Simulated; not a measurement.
Spin states of Ta(O)Cl2 ([O]=[Ta]([Cl])[Cl]). Each multiplicity (2, 4) was relaxed separately from this start (or a copy with other small noise):

```xyz
4

Ta    -0.1284    -0.0865     0.0054
O     -1.4196    -1.2302    -0.2512
Cl    -0.2785     1.9811    -0.7327
Cl     1.8265    -0.6644     0.9785
```

Charge 0. Energies are electronic, without zero-point terms. Only these multiplicities were tried. The multiplicity alone is fixed; the spatial state is the one that the search reached.

Which multiplicity is lowest with PBE0/def2-TZVP with def2 ECPs (unrestricted), and by how much?

Doublet < quartet. The doublet lies lowest; the quartet follows 84.9 kcal/mol above it.

| state | ΔE (kcal/mol) | <S²> | point group | bonding | Hessian |
|---|---|---|---|---|---|
| doublet | 0.0 | 0.76 | C2v | same bonds, trigonal planar | minimum |
| quartet | 84.9 | 3.76 | C2v | same bonds, trigonal planar | minimum |

- doublet: distances Ta1–O2 1.703 Å, Ta1–Cl3 2.296 Å, Ta1–Cl4 2.296 Å; angles at Ta1 114, 114, 132°.
- quartet: distances Ta1–O2 1.920 Å, Ta1–Cl3 2.295 Å, Ta1–Cl4 2.295 Å; angles at Ta1 113, 123, 124°.

Spin–orbit coupling is left out, which matters for heavy atoms.
